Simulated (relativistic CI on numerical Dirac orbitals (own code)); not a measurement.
Method of calculation: Dirac-Coulomb-Breit CI, separate exchange-only KLI orbitals for each configuration, QED by a radiative potential, unscaled Slater integrals (own radial code, finite nucleus).

The strongest absorption lines from the ground level of an ion, among the configurations computed and to levels below about 32200 eV (vacuum wavelength in nm, gf): 0.04992 (1.2), 0.04993 (1.4), 0.04994 (0.58), 0.05063 (0.5), 0.06652 (1.4), 0.06675 (2), 0.06675 (2.7), 0.16676 (0.51).

(1) Which ion is it?
A. No⁹¹⁺
B. No⁹³⁺
C. No⁹⁵⁺
D. Rn⁷⁷⁺

## Answers

(1) B. No⁹³⁺ has 9 electrons and the ground level 2s²2p⁵ ²P°3/2; the strongest line goes to 2s²2p⁴3d ²D5/2. The pattern of lines fixes the number of electrons, and along that sequence the line energies rise steadily with the charge (about as its square where n changes within one kind of shell, about linearly where n is kept but much faster in heavy ions where fine structure, which grows about as Z⁴, sets the gap, and irregularly where shells cross), which fixes Z. Configurations outside the model, such as inner-shell arrays, can give stronger lines. At this charge energies of transitions that change n are usually good to better than 1 %, and those within a shell (Δn = 0) to a few per cent.

LS names give the leading component of a level, which can be under half, so a name can repeat, a term be missing and a line seem to break the LS rules.

Time and hardware: the run behind this needed 1 s of wall time on one thread (processor not recorded).
